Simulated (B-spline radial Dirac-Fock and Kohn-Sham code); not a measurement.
# Am⁸¹⁺: scattering cross sections and density moments

System: Am⁸¹⁺, configuration [Ne] 3s2 3p2.

Model: Dirac-Fock densities. Program: a radial finite-basis atomic code.

- Sum of ⟨r⟩: 0.9570 bohr
- Sum of ⟨r²⟩: 0.1060 bohr²
- Sum of ⟨1/r⟩: 537.52 per bohr
- Langevin diamagnetic susceptibility: -0.0839 × 10⁻⁶ cm³/mol
- Lamb shielding (α²/3)Σ⟨1/r⟩: 9541 ppm

Coherent scattering is the Thomson cross section weighted by f₀², without anomalous dispersion; incoherent scattering is Klein-Nishina weighted by S. The Lamb formula is the non-relativistic shielding expression. Electron correlation is left out. A dash stands where the photon energy is too low for the approximation behind that column; near and below the binding energies the other columns are rough too.

| hν (keV) | coherent (b) | incoherent (b) | incoherent per electron (b) |
| --- | --- | --- | --- |
| 1 | 130.3 | – | – |
| 10 | 125.8 | – | – |
| 17.4793 | 117.4 | – | – |
| 20 | 114.0 | – | – |
| 50 | 71.08 | – | – |
| 200 | 13.18 | 3.941 | 0.281 |
| 500 | 2.915 | 3.534 | 0.252 |
| 1000 | 0.8188 | 2.787 | 0.199 |

Incoherent scattering overtakes coherent scattering between 200 and 500 keV.

Values without a named source are computed, but for edge energies of neutral atoms, which are taken from tables.
